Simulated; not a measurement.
Reaction (ligand exchange at a B–C bond): `CCB(N)Br` + HCl → `NB(Cl)Br` + ethane

Program: an electronic-structure code. Geometries: PBE0-D4/def2-TZVP. ΔE: electronic, gas phase. CCSD(T)/CBS adds triple-zeta CCSD(T) − MP2 to the extrapolated MP2 energy (def2 sets, frozen cores). This one scheme is used for every species. Functionals use def2-TZVPP. B3LYP here is the variant with VWN-RPA as its local correlation; programs differ in this. For Br outer-core shells are correlated without core-valence functions, which leaves a few kJ/mol of doubt a bond. Scalar relativity is left out up to krypton. Each species was taken in one conformer, which may not be the lowest.

```tsv
level	ΔE (kcal/mol)	difference from CCSD(T)/CBS
LDA (SPW92)	-17.6	-0.3
PBE-D4	-18.6	-1.3
B3LYP-D4	-18.6	-1.3
PBE0	-19.1	-1.8
RPA@PBE/def2-TZVPP	-16.9	0.4
CCSD/def2-SVP	-20.0	-2.7
CCSD(T)/def2-SVP	-19.9	-2.6
HF/def2-QZVPP	-19.7	-2.4
HF/CBS(def2)	-19.7	-2.4
MP2/CBS(def2)	-18.3	-1.0
CCSD(T)/CBS	-17.3	0
```

Largest T1 diagnostic among the species: 0.009.

At CCSD(T), def2-SVP lies −2.6 kcal/mol from the extrapolated value and def2-TZVPP +0.0 kcal/mol. Leaving LDA and LC-ωPBE aside and taking each functional with its dispersion term where it has one, the values, not all of them listed here, spread over 1.3 kcal/mol, from B97M-V to ωB97M-V. LDA lies +1.8 kcal/mol from PBE without D4. The D4 term adds +1.2 kcal/mol with B3LYP and +0.7 kcal/mol with PBE0; it sums over pairs of atoms, weighted by their polarisabilities, and B3LYP, whose exchange is more repulsive, gets the larger term.

CCSD(T)/CBS has its own doubt, a few kJ/mol and more with outer-core shells, so smaller differences from it don't rank the levels.

Wall-clock times of runs on species here (2 to 12 atoms): PBE-D4/def2-TZVPP single point (4 runs), 0.25 to 3.2 s each on 2 to 4 threads; LC-wPBE/def2-TZVPP single point, 3.4 s on 4 threads; PBE0-D4/def2-TZVP relaxation (4 runs), 0.65 to 35 s each on 2 to 4 threads; CCSD(T)/def2-QZVPP single point (2 runs), 0.95 s to 4.8 min each on 2 threads. The processor was Arm Neoverse V2 (where recorded). Some hosts were shared with other jobs. The program was a development build.
